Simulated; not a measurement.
The numbers below are computed, except where a source is named.
All-electron atom: neutral thallium in [Hg] 6p1. Level of theory: Dirac Kohn-Sham, B86b exchange with PBE correlation, spin-unpolarised, spherical densities, point nucleus; open shells fill j = l - 1/2 first (a radial shooting solver on a logarithmic mesh with Libxc functionals).

Spin-orbit splittings of the eigenvalues, e(l+1/2) - e(l-1/2), with zeta = 2 splitting/(2l+1) and mean radii in bohr:

| shell | occ. | splitting (eV) | zeta (eV) | <r> j=l-1/2 | <r> j=l+1/2 |
|---|---|---|---|---|---|
| 2p | 6 | 2066 | 1378 | 0.05589 | 0.06468 |
| 3p | 6 | 459.4 | 306.3 | 0.1674 | 0.1835 |
| 3d | 10 | 98.07 | 39.23 | 0.1595 | 0.1644 |
| 4p | 6 | 111.7 | 74.45 | 0.3931 | 0.4274 |
| 4d | 10 | 20.83 | 8.331 | 0.4333 | 0.4444 |
| 4f | 14 | 4.598 | 1.314 | 0.4645 | 0.4710 |
| 5p | 6 | 20.21 | 13.48 | 0.9418 | 1.036 |
| 5d | 10 | 2.191 | 0.8763 | 1.361 | 1.418 |
| 6p | 1 | 0.9978 | 0.6652 | 3.456 | 4.114 |

Run time: the run behind this took 0.27 s of wall time on one thread (processor not recorded).
